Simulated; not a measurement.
Trend from Li+ to Fr+: ionisation energy by Delta-SCF between NIST ground configurations, and size. Calculated with a radial shooting solver on a logarithmic mesh with Libxc functionals: scalar-relativistic Kohn-Sham, PBE, spin-polarised, spherical densities, finite nucleus; open shells are filled with parallel spins first (spin-orbit coupling, left out, can overturn this in heavy ions); Fermi nuclear charge, rms radius of each element as measured or else 0.836 A^(1/3) + 0.57 fm.

species  configuration  configuration of the ion  IE (eV)  NIST (eV)       kind  outermost  <r> outermost (bohr)
Li+               [He]                       1s1   75.368     75.640     theory         1s                 0.579
K+                [Ar]              [Ne] 3s2 3p5   31.629     31.625       exp.         3p                  1.43
Rb+               [Kr]         [Ar] 3d10 4s2 4p5   27.360     27.290       exp.         4p                  1.71
Cs+               [Xe]         [Kr] 4d10 5s2 5p5   23.453     23.157       exp.         5p                  2.07
Fr+               [Rn]                  [Hg] 6p5   21.868         22  semi-emp.         6p                  2.24

Reference values: NIST Atomic Spectra Database (exp. = measured, semi-emp. = semi-empirical, theory = theoretical value adopted there). Open shells are spherical and high-spin; term and fine-structure splittings are not resolved. Spin-orbit splitting is averaged out at the scalar-relativistic level.

Cost: 10 timed runs behind this needed 0.03 to 0.32 s of wall time each (median 0.18 s), on one thread (processor not recorded).
